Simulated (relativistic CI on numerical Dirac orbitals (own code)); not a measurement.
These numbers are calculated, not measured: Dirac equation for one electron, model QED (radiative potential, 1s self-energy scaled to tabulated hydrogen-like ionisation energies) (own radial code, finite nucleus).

Configuration list: 1s, 2s, 2p, 3s, 3p, 3d, 4s, 4p, 4d, 4f, 5s, 5p, 5d, 5f, 5g, 6s, 6p, 6d. Levels of other configurations are missing.

Outline of the computed level scheme of Ds CX. Lowest level of each configuration: 1s ²S1/2 at 0 eV; 2p ²P°1/2 at 150028 eV; 2s ²S1/2 at 150347 eV; 3p ²P°1/2 at 181624 eV; 3s ²S1/2 at 181717 eV; 3d ²D3/2 at 185024 eV; 4p ²P°1/2 at 192134 eV; 4s ²S1/2 at 192171 eV; 4d ²D3/2 at 193537 eV.

Some strong electric-dipole decays among the lowest 14 levels: 2p ²P°1/2 → 1s ²S1/2 (9.7e+16 s⁻¹); 2p ²P°3/2 → 1s ²S1/2 (7.3e+16 s⁻¹); 3p ²P°3/2 → 1s ²S1/2 (2.2e+16 s⁻¹); 3p ²P°1/2 → 1s ²S1/2 (1.9e+16 s⁻¹); 3d ²D3/2 → 2p ²P°1/2 (1.0e+16 s⁻¹); 3d ²D5/2 → 2p ²P°3/2 (9.2e+15 s⁻¹); 4p ²P°3/2 → 1s ²S1/2 (9.1e+15 s⁻¹); 4p ²P°1/2 → 1s ²S1/2 (6.5e+15 s⁻¹).

Time and hardware: a run of the calculation behind this took 1.5 s of wall time on one thread (processor not recorded).
